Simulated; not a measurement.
Values are calculated unless marked as measured or tabulated.
Species: Ts+. Configuration: [Rn] 5f14 6d10 7s1 7p5 (not the ground configuration). Code: a radial shooting solver on a logarithmic mesh with Libxc functionals. Model: non-relativistic Kohn-Sham, PBE, spin-polarised, spherical densities, point nucleus; open shells are filled with parallel spins first (spin-orbit coupling, left out, can overturn this in heavy ions); relativity is left out, which matters for an element this heavy.

Normalised radial functions P(r) = r R(r), r in bohr:

r          6d down  7s down
0.0005871   0.0000   0.0138
0.0008085   0.0000   0.0185
0.001105    0.0000   0.0244
0.001521    0.0000   0.0319
0.002078    0.0001   0.0406
0.002862    0.0003   0.0506
0.00391     0.0008   0.0600
0.005384    0.0019   0.0670
0.007356    0.0045   0.0669
0.01013     0.0105   0.0541
0.01384     0.0232   0.0235
0.01906     0.0493  -0.0267
0.02604     0.0956  -0.0812
0.03557     0.1668  -0.1088
0.04898     0.2510  -0.0660
0.06692     0.2896   0.0494
0.09216     0.1898   0.1477
0.1259     -0.0823   0.0779
0.1734     -0.3621  -0.1373
0.2369     -0.2829  -0.1764
0.3262      0.2278   0.1149
0.4456      0.5633   0.2700
0.6137      0.1447  -0.0865
0.8384     -0.6561  -0.4119
1.155      -1.0448  -0.1014
1.577      -0.7983   0.5139
2.155      -0.3684   0.7785
2.968      -0.0999   0.5729
4.054      -0.0153   0.2438
5.583      -0.0010   0.0555
7.627      0.0000   0.0062

6d down: eigenvalue -48.104 eV, 3 radial nodes at r = 0.116, 0.287, 0.650 bohr, <r> = 1.30 bohr, 90 % of the charge inside 1.88 bohr. 7s down (empty): eigenvalue -20.543 eV, 6 radial nodes at r = 0.0163, 0.0594, 0.142, 0.294, 0.580, 1.22 bohr, <r> = 2.40 bohr, 90 % of the charge inside 3.42 bohr.

Time and hardware: the run behind this needed 0.21 s of wall time on one thread (processor not recorded).
